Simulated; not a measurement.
H₆Al₂, singlet, geometry from GFN2-xTB (such geometries of metal compounds can be far from the true shape); WB97X/def2-SVP.

Input for the program:
Input:
```yaml
crystal:
  periodic: [false, false, false]
  atoms:
    - {symbol: Al, position_ang: [1.29340803, 0.00694438, 0.06286615]}
    - {symbol: Al, position_ang: [-1.29170476, -0.00745144, -0.09136742]}
    - {symbol: H, position_ang: [0.02796464, 1.16227899, -0.57720055]}
    - {symbol: H, position_ang: [1.13410454, 0.03414778, 1.60881325]}
    - {symbol: H, position_ang: [2.68228510, 0.00053968, -0.63718582]}
    - {symbol: H, position_ang: [0.03849372, -1.18206371, -0.53486313]}
    - {symbol: H, position_ang: [-1.31765234, 0.02049459, 1.46253600]}
    - {symbol: H, position_ang: [-2.58733821, -0.02880547, -0.95158324]}
basis:
  gaussian:
    orbitals: def2-SVP
hamiltonian:
  xc: {name: wB97X}
accuracy: high
```

Task: Write the output that the program gives for this input, abridged.

Result: 
```
Functional definition: wB97X
1438 factors; integrals over basis functions are off by at most 3.7e-9 eV
368 factors; integrals over basis functions are off by at most 2.5e-9 eV
mean field evaluation 1: about -13285.6547 eV, gradient 9.7e0 eV
mean field evaluation 2: about -13286.0998 eV, gradient 2.1e0 eV
mean field evaluation 4: about -13286.1296 eV, gradient 7.9e-2 eV
mean field evaluation 8: about -13286.1247 eV, gradient 1.0e-3 eV
mean field evaluation 16: about -13286.1247 eV, gradient 1.2e-7 eV
mean field -13286.12470139 eV, -488.2560771172 hartree, gradient 1.9e-8 eV, S^2 0.000000; 0 other end points of the search recorded, 0 dependent functions left out
reference -13286.12469786 eV, -488.2560769878 hartree; 16, 16 occupied and 50, 50 virtual orbitals, 1438 factors
Total energy: -13286.12469786 eV, -488.2560769878 hartree
```
